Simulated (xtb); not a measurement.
xtb input (GFN2-xTB):

```bash
xtb mol.xyz --gfn 2 --sp --chrg 0 --uhf 2
```
mol.xyz:
```
6

P     -1.02027206    -0.47127800    -0.05348212
P      1.02027508     0.47110689     0.05491295
H     -1.51764144     0.25666815     1.06041507
H     -1.51478581     0.48948324    -0.97567300
H      1.52191029    -0.49872576     0.96366793
H      1.51047169    -0.24485897    -1.06987245
```

Output:

```
-----------------------------------------------------------
     |                   =====================                   |
     |                           x T B                           |
     |                   =====================                   |
     |                         S. Grimme                         |
     |          Mulliken Center for Theoretical Chemistry        |
     |                    University of Bonn                     |
      -----------------------------------------------------------

   xtb is free software: you can redistribute it and/or modify it under
   the terms of the GNU Lesser General Public License as published by
   the Free Software Foundation, either version 3 of the License, or
   (at your option) any later version.

   xtb is distributed in the hope that it will be useful,
   but WITHOUT ANY WARRANTY; without even the implied warranty of
   MERCHANTABILITY or FITNESS FOR A PARTICULAR PURPOSE.  See the
   GNU Lesser General Public License for more details.

   Cite this work as:
   * C. Bannwarth, E. Caldeweyher, S. Ehlert, A. Hansen, P. Pracht,
     J. Seibert, S. Spicher, S. Grimme, WIREs Comput. Mol. Sci., 2020, 11,
     e01493. DOI: 10.1002/wcms.1493

   for GFN2-xTB:
   * C. Bannwarth, S. Ehlert and S. Grimme., J. Chem. Theory Comput., 2019,
     15, 1652-1671. DOI: 10.1021/acs.jctc.8b01176
   for GFN1-xTB:
   * S. Grimme, C. Bannwarth, P. Shushkov, J. Chem. Theory Comput., 2017,
     13, 1989-2009. DOI: 10.1021/acs.jctc.7b00118
   for GFN0-xTB:
   * P. Pracht, E. Caldeweyher, S. Ehlert, S. Grimme, ChemRxiv, 2019, preprint.
     DOI: 10.26434/chemrxiv.8326202.v1
   for GFN-FF:
   * S. Spicher and S. Grimme, Angew. Chem. Int. Ed., 2020, 59, 15665-15673.
     DOI: 10.1002/anie.202004239

   for ALPB and GBSA implicit solvation:
   * S. Ehlert, M. Stahn, S. Spicher, S. Grimme, J. Chem. Theory Comput.,
     2021, 17, 4250-4261. DOI: 10.1021/acs.jctc.1c00471

   for ddCOSMO and CPCM-X implicit solvation:
   * M. Stahn, S. Ehlert, S. Grimme, J. Phys. Chem. A,
     2023, XX, XXXX-XXXX. DOI: 10.1021/acs.jpca.3c04382

   for DFT-D4:
   * E. Caldeweyher, C. Bannwarth and S. Grimme, J. Chem. Phys., 2017,
     147, 034112. DOI: 10.1063/1.4993215
   * E. Caldeweyher, S. Ehlert, A. Hansen, H. Neugebauer, S. Spicher,
     C. Bannwarth and S. Grimme, J. Chem. Phys., 2019, 150, 154122.
     DOI: 10.1063/1.5090222
   * E. Caldeweyher, J.-M. Mewes, S. Ehlert and S. Grimme, Phys. Chem. Chem. Phys.
     2020, 22, 8499-8512. DOI: 10.1039/D0CP00502A

   for sTDA-xTB:
   * S. Grimme and C. Bannwarth, J. Chem. Phys., 2016, 145, 054103.
     DOI: 10.1063/1.4959605

   in the mass-spec context:
   * V. Asgeirsson, C. Bauer and S. Grimme, Chem. Sci., 2017, 8, 4879.
[...]
 dE (eV)             :    4.340
 oscillator strength :  0.57143E+00

 SCC (total)                   0 d,  0 h,  0 min,  0.003 sec
 SCC setup                      ...        0 min,  0.000 sec (  2.352%)
 Dispersion                     ...        0 min,  0.000 sec (  1.170%)
 classical contributions        ...        0 min,  0.000 sec (  0.440%)
 integral evaluation            ...        0 min,  0.000 sec ( 16.252%)
 iterations                     ...        0 min,  0.001 sec ( 41.053%)
 molecular gradient             ...        0 min,  0.001 sec ( 20.336%)
 printout                       ...        0 min,  0.000 sec ( 18.100%)

         :::::::::::::::::::::::::::::::::::::::::::::::::::::
         ::                     SUMMARY                     ::
         :::::::::::::::::::::::::::::::::::::::::::::::::::::
         :: total energy              -6.908979538229 Eh    ::
         :: gradient norm              0.098826903400 Eh/a0 ::
         :: HOMO-LUMO gap              0.506601149106 eV    ::
         ::.................................................::
         :: SCC energy                -6.942766377615 Eh    ::
         :: -> isotropic ES            0.001181660449 Eh    ::
         :: -> anisotropic ES          0.000600580537 Eh    ::
         :: -> anisotropic XC          0.003403227189 Eh    ::
         :: -> dispersion             -0.002712124950 Eh    ::
         :: repulsion energy           0.033786839385 Eh    ::
         :: add. restraining           0.000000000000 Eh    ::
         :: total charge              -0.000000000174 e     ::
         :::::::::::::::::::::::::::::::::::::::::::::::::::::

           -------------------------------------------------
          |                Property Printout                |
           -------------------------------------------------

    * Orbital Energies and Occupations

         #    Occupation            Energy/Eh            Energy/eV
      -------------------------------------------------------------
         1        2.0000           -0.6782758             -18.4568
         2        2.0000           -0.6421422             -17.4736
         3        2.0000           -0.4856320             -13.2147
         4        2.0000           -0.4620103             -12.5719
         5        2.0000           -0.4573862             -12.4461
         6        2.0000           -0.4492103             -12.2236
         7        1.0000           -0.4003267             -10.8934
         8        0.9999           -0.2408316              -6.5534 (HOMO)
         9        0.0001           -0.2222143              -6.0468 (LUMO)
        10        0.0000           -0.2189985              -5.9593
        11                         -0.1292071              -3.5159
        12                         -0.0737910              -2.0080
        13                         -0.0480752              -1.3082
Note: The following floating-point exceptions are signalling: IEEE_DENORMAL
normal termination of xtb
        14                         -0.0433659              -1.1800
        15                         -0.0175425              -0.4774
        16                          0.1144758               3.1150
        17                          0.1252450               3.4081
        18                          0.1280052               3.4832
        19                          0.6526561              17.7597
       ...                                ...                  ...
        22                          0.9142889              24.8791
      -------------------------------------------------------------
                  HL-Gap            0.0186172 Eh            0.5066 eV
             Fermi-level           -0.3281536 Eh           -8.9295 eV

     #   Z          covCN         q      C6AA      α(0)
     1  15 P        2.925    -0.140   166.660    23.195
     2  15 P        2.925    -0.140   166.660    23.195
     3   1 H        0.975     0.070     2.078     2.253
     4   1 H        0.975     0.070     2.083     2.256
     5   1 H        0.975     0.070     2.078     2.253
     6   1 H        0.975     0.070     2.083     2.256

 Mol. C6AA /au·bohr⁶  :        995.595545
 Mol. C8AA /au·bohr⁸  :      44985.474836
 Mol. α(0) /au        :         55.405828

Wiberg/Mayer (AO) data.
largest (>0.10) Wiberg bond orders for each atom

 ---------------------------------------------------------------------------
     #   Z sym  total        # sym  WBO       # sym  WBO       # sym  WBO
 ---------------------------------------------------------------------------
     1  15 P    2.917 --     2 P    0.944     4 H    0.934     3 H    0.934
     2  15 P    2.917 --     1 P    0.944     6 H    0.934     5 H    0.934
     3   1 H    0.995 --     1 P    0.934
     4   1 H    0.995 --     1 P    0.934
     5   1 H    0.995 --     2 P    0.934
     6   1 H    0.995 --     2 P    0.934
 ---------------------------------------------------------------------------

Topologies differ in total number of bonds
Writing topology from bond orders to xtbtopo.mol

molecular dipole:
                 x           y           z       tot (Debye)
 q only:       -0.000       0.000      -0.001
   full:       -0.000       0.000      -0.004       0.010
molecular quadrupole (traceless):
                xx          xy          yy          xz          yz          zz
 q only:        0.774      -1.567      -1.213      -0.188      -0.197       0.439
  q+dip:       -0.173      -3.727      -1.202      -0.442      -0.304       1.374
   full:       -0.395      -3.381      -1.548      -0.399      -0.416       1.943

           -------------------------------------------------
          | TOTAL ENERGY               -6.908979538229 Eh   |
          | GRADIENT NORM               0.098826903400 Eh/α |
          | HOMO-LUMO GAP               0.506601149106 eV   |
           -------------------------------------------------

------------------------------------------------------------------------
------------------------------------------------------------------------
 total:
 SCF:
```
